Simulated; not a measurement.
Results of a calculation; reference values are marked as such.
Ionisation of the dubnium ion Db9+, [Rn] 5f10, to Db10+, [Rn] 5f9, under several functionals. Scalar-relativistic Kohn-Sham, spin-polarised, spherical densities, finite nucleus; open shells are filled with parallel spins first (spin-orbit coupling, left out, can overturn this in heavy ions); a radial shooting solver on a logarithmic mesh with Libxc functionals.

functional                          E(Db9+) (hartree)  Exc (hartree)  IE (eV)  -e(HOMO) (eV)  <r> HOMO (bohr)  IE error (eV)
SCAN                                      -39431.9909      -598.5675   174.71         162.29            1.250           +2.7
RPBE                                      -39427.2461      -598.4334   175.00         161.17            1.249           +3.0
MS2 meta-GGA                              -39425.7445      -594.7527   174.89         161.42            1.249           +2.9
BP86                                      -39429.5721      -600.6926   175.17         161.42            1.249           +3.2
B86b exchange with PBE correlation        -39428.3907      -599.5236   175.06         161.26            1.250           +3.1
r2SCAN                                    -39431.0815      -597.2414   174.72         162.12            1.249           +2.7
PBE                                       -39426.1769      -597.3383   175.04         161.24            1.250           +3.0
Wu-Cohen GGA                              -39423.8794      -595.0377   175.09         161.37            1.249           +3.1

NIST Atomic Spectra Database: 172 eV (theoretical). Closest: SCAN. The Delta-SCF values span 0.46 eV, the total energies 8.11 hartree. The highest occupied level is 6p. Open shells are spherical and high-spin; term and fine-structure splittings are not resolved. Spin-orbit splitting is averaged out at the scalar-relativistic level.

Timing: 16 timed runs behind this needed 0.24 to 0.29 s of wall time each (median 0.27 s), on one thread (processor not recorded).
